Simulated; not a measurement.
Exchange energies: the exact (Fock) value of the Kohn-Sham orbitals and density-functional approximations, in hartree. Species: Bk4+ [Rn] 5f7; C2+ [He] 2s2; Am2+ [Rn] 5f7; C4+ [He]. Calculated with a radial shooting solver on a logarithmic mesh with Libxc functionals: non-relativistic Kohn-Sham, exchange-only LDA, spin-polarised, spherical densities, point nucleus. Every spin shell is full or empty, so the densities are truly spherical. Functionals are evaluated on that one density, not self-consistently.

| functional | Bk4+ | C2+ | Am2+ | C4+ |
|---|---|---|---|---|
| exact | -469.070 | -4.27172 | -454.374 | -3.49162 |
| LDA | -452.65 | -3.7238 | -438.41 | -2.9996 |
| revPBE | -467.80 | -4.2837 | -453.21 | -3.4805 |
| PW91 | -469.20 | -4.2457 | -454.57 | -3.4399 |
| PW86 | -466.89 | -4.3040 | -452.35 | -3.4919 |
| OPTX | -478.96 | -4.2714 | -463.91 | -3.4778 |
| AM05 | -453.44 | -3.8395 | -439.18 | -3.1119 |
| B86b | -468.94 | -4.2685 | -454.33 | -3.4628 |
| G96 | -471.26 | -4.2658 | -456.56 | -3.4857 |
| EV93 | -466.41 | -4.4699 | -451.87 | -3.6345 |
| APBE | -469.99 | -4.2988 | -455.35 | -3.4839 |
| TPSS | -466.80 | -4.2934 | -452.26 | -3.4966 |
| SCAN | -469.05 | -4.2585 | -454.45 | -3.4971 |
| MS2 | -465.85 | -4.2964 | -451.33 | -3.4990 |
| Tao-Mo | -465.14 | -4.3004 | -450.63 | -3.4991 |
| TASK | -461.15 | -4.1552 | -446.67 | -3.4971 |

Cost: 4 timed runs behind this needed 0.05 to 0.3 s of wall time each, on one thread (processor not recorded).
